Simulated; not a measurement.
A set of 12 reactions (ligand exchange), with CCSD(T)/CBS values in kJ/mol:

| reaction | ΔE |
| --- | --- |
| `B[CH2][AlH][CH3]` + `C[Si](O)(O)O` → `BO[Si](C)(O)O` + `[CH3][AlH][CH3]` | -91.0 |
| `B[SiH2]N[SiH2]F` + `SS` → `F[SiH2]SS` + `B[SiH2]N` | 12.8 |
| `C#C[SiH](F)OC` + `N=C=O` → `CO[SiH](F)N=C=O` + `C#C` | -66.5 |
| `BC(Cl)C(=C)F` + `NC(=O)S` → `BNC(=O)S` + `C=C(F)CCl` | -111.6 |
| `CC(C)(C)[NH][Zr]([F])([F])[F]` + H–F → `[F][Zr]([F])([F])[F]` + `CC(C)(C)N` | -92.7 |
| `C[N](C)[GaH2]` + CH₃OH → `C[O][GaH2]` + `CNC` | -6.6 |
| `OC(F)(F)[SiH2]Cl` + NH₃ → `N[SiH2]C(O)(F)F` + HCl | 37.0 |
| `[F][Al]([F])[CH]1CC1` + `C[SeH]` → `C[Se][Al]([F])[F]` + `C1CC1` | -102.2 |
| `C[SiH]` + H–F → `F[SiH]` + CH₄ | -166.1 |
| `C[O][SnH]([SH])[Cl]` + H–F → `C[O][SnH]([F])[Cl]` + H₂S | 11.7 |
| `[F][GeH2][GaH2]` + `O[SiH3]` → `[SiH3][O][GaH2]` + `[F][GeH3]` | -54.6 |
| `CB(S)O[SiH3]` + `C[O][Ga]([OH])[SH]` → `C[O][Ga]([SH])[O][SiH3]` + `CB(O)S` | -14.1 |

Isolated molecules relaxed with PBE0-D4/def2-TZVP; ΔE leaves out vibrations. CCSD(T)/CBS is the MP2 limit (def2-TZVPP, def2-QZVPP) plus CCSD(T) − MP2 in def2-TZVPP, frozen cores. Small cases extrapolate CCSD(T) itself. DFT in def2-TZVPP. B3LYP here is the variant with VWN-RPA as its local correlation; programs differ in this. Elements past krypton have def2 core potentials. For Ga, Ge, Se, Sn, Zr outer-core shells are correlated without core-valence functions, which leaves a few kJ/mol of doubt a bond. Scalar relativity is left out up to krypton. Each species was taken in one conformer, which may not be the lowest. Close contacts that the SMILES don't draw, and that count in the energies: Cl···B 2.12 Å in `BC(Cl)C(=C)F`.

Q: Give the mean, mean absolute and largest difference (level minus CCSD(T)/CBS, kJ/mol) for: PBE-D4, B3LYP-D4, ωB97X-V, B2PLYP, r2SCAN, PBE0, HF/def2-TZVPP, SCS-MP2/def2-TZVPP, CCSD/def2-TZVPP, CCSD(T)/def2-TZVPP, MP2/def2-QZVPP, SCS-MP2/def2-QZVPP, MP2/CBS(def2), CCSD/CBS(def2). (Best estimate.)

A: the program gave:
| level | mean | mean absolute | largest |
| --- | --- | --- | --- |
| PBE-D4 | 3.3 | 6.9 | 15.8 |
| B3LYP-D4 | -2.8 | 3.8 | -11.4 |
| ωB97X-V | -4.0 | 5.0 | -18.5 |
| B2PLYP | -4.9 | 5.2 | -17.3 |
| r2SCAN | -1.9 | 5.5 | -20.1 |
| PBE0 | 0.2 | 5.9 | -18.5 |
| HF/def2-TZVPP | -15.5 | 15.5 | -34.0 |
| SCS-MP2/def2-TZVPP | -3.4 | 4.0 | -13.1 |
| CCSD/def2-TZVPP | -2.7 | 3.7 | -6.4 |
| CCSD(T)/def2-TZVPP | -0.8 | 2.2 | -5.2 |
| MP2/def2-QZVPP | 0.4 | 2.3 | -7.8 |
| SCS-MP2/def2-QZVPP | -3.4 | 3.5 | -11.5 |
| MP2/CBS(def2) | 1.1 | 2.9 | 8.2 |
| CCSD/CBS(def2) | -2.0 | 2.1 | -4.9 |

The largest T1 diagnostic in the set is 0.018, for `N=C=O` (customary mark 0.02).

CCSD(T)/CBS is a level of theory with its own doubt, and the functionals carry their triple-zeta basis error, so these figures describe this set and don't rank the functionals.

Wall times of runs on species here (2 to 19 atoms): PBE-D4/def2-TZVPP single point (46 runs), 0.2 to 13 s each on 2 to 5 threads, plus one NVIDIA H100 GPU for 4 of the runs; wB97X-V/def2-TZVPP single point (46 runs), 0.4 to 22 s each on 2 to 5 threads, plus one NVIDIA H100 GPU for 4 of the runs; MP2/def2-QZVPP single point (33 runs), 4.3 to 65 s each on 2 to 5 threads, plus one NVIDIA H100 GPU for 5 of the runs; PBE0-D4/def2-TZVP vibrational analysis (38 runs), 1.2 s to 6.2 min each on 2 to 4 threads, plus one NVIDIA H100 GPU for one of the runs. They ran on various AMD EPYC, Arm Neoverse and Intel Xeon processors (where recorded). Some hosts and some GPUs were shared, and the program was a development build.
